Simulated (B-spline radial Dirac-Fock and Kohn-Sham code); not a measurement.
**Photoelectron lines of Bk³⁺ at 254 eV**

System: Bk³⁺, [Rn] 5f8.

Model: the independent-particle Dirac-Slater model, thresholds from Dirac-Fock. Program: an atomic code on a B-spline grid. The asymmetry parameter β is from the dipole term alone. Kinetic energies are from the vacuum level. Open shells are spread statistically over j, without multiplet splitting.

| subshell | electrons | binding (eV) | kinetic (eV) | σ (kb) | β |
| --- | --- | --- | --- | --- | --- |
| 5d3/2 | 4 | 170.4 | 83.62 | 184 | 1.34 |
| 5d5/2 | 6 | 158.7 | 95.35 | ? | ? |
| 5f5/2 | 3.43 | 37.15 | 216.8 | 24.9 | -0.78 |
| 5f7/2 | 4.57 | 35.58 | 218.4 | 38.8 | -0.97 |
| 6s | 2 | 91.42 | 162.6 | 26.4 | 0.34 |
| 6p1/2 | 2 | 66.06 | 187.9 | 30.9 | 0.46 |
| 6p3/2 | 4 | 52.39 | 201.6 | 65.6 | -0.21 |

Question: What are σ and β for 5d5/2?

Answer: σ = 214 kb, the largest of all subshells and 37 % of the total, and β = 0.67.

Run: 8.8 s of CPU time on 1 thread of Neoverse-V1 (shared host), peak memory 0.48 GiB.

Values without a named source are computed, but for edge energies of neutral atoms, which are taken from tables.
